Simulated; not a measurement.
Values are calculated unless marked as measured or tabulated.
Species: Sc+. Configuration: [Ar] 3d1 4s1.

Level of theory: non-relativistic Kohn-Sham, PBE, spin-polarised, spherical densities, point nucleus; open shells are filled with parallel spins first (a radial shooting solver on a logarithmic mesh with Libxc functionals).

Energy parts (eV):
part                      energy
total                 -20684.867
kinetic                20665.677
electron-nucleus      -48833.491
Hartree                 8531.264
exchange-correlation   -1048.317

Orbitals (lengths in bohr, moments of r in powers of bohr; r(max) is where P^2 peaks):
| orbital | occ. | eigenvalue (eV) | <1/r> | <r> | r(max) | <r^2> |
|---|---|---|---|---|---|---|
| 1s up | 1 | -4377.822 | 20.53 | 0.07360 | 0.04836 | 0.007271 |
| 1s down | 1 | -4377.796 | 20.53 | 0.07360 | 0.04836 | 0.007271 |
| 2s up | 1 | -476.5922 | 4.249 | 0.3461 | 0.2859 | 0.1417 |
| 2s down | 1 | -476.3322 | 4.251 | 0.3460 | 0.2859 | 0.1416 |
| 2p up | 3 | -394.7473 | 4.182 | 0.3086 | 0.2333 | 0.1176 |
| 2p down | 3 | -394.5418 | 4.183 | 0.3085 | 0.2332 | 0.1175 |
| 3s up | 1 | -61.7914 | 1.293 | 1.082 | 0.9328 | 1.351 |
| 3s down | 1 | -60.8395 | 1.295 | 1.080 | 0.9326 | 1.346 |
| 3p up | 3 | -40.9816 | 1.169 | 1.171 | 0.9706 | 1.615 |
| 3p down | 3 | -39.9975 | 1.172 | 1.167 | 0.9699 | 1.604 |
| 3d up | 1 | -10.5629 | 0.8018 | 1.693 | 1.089 | 3.748 |
| 4s up | 1 | -10.1710 | 0.3895 | 3.338 | 2.916 | 12.63 |
| 3d down | 0 | -9.3928 | 0.8182 | 1.643 | 1.080 | 3.501 |

The highest occupied level is 4s up at -10.171 eV. The spin density at the nucleus is 2.988 e/bohr^3 (1s 0.033, 2s -0.173, 3s -0.062, 4s 3.190), a Fermi contact field of 157 T. Spin moment in Bohr magnetons: 2. The density falls to 0.001 e/bohr^3 at r = 4.25 bohr. For comparison, the ionisation energy in NIST's Atomic Spectra Database is 12.800 eV (measured). In exact Kohn-Sham theory the highest level is minus the ionisation energy, but local and semilocal functionals leave it too shallow, through self-interaction and a potential that decays too fast; potentials with the right tail come closer. Virial ratio -V/T = 2.00093.

Run time: the run behind this took 0.13 s (wall time) on one thread (processor not recorded).
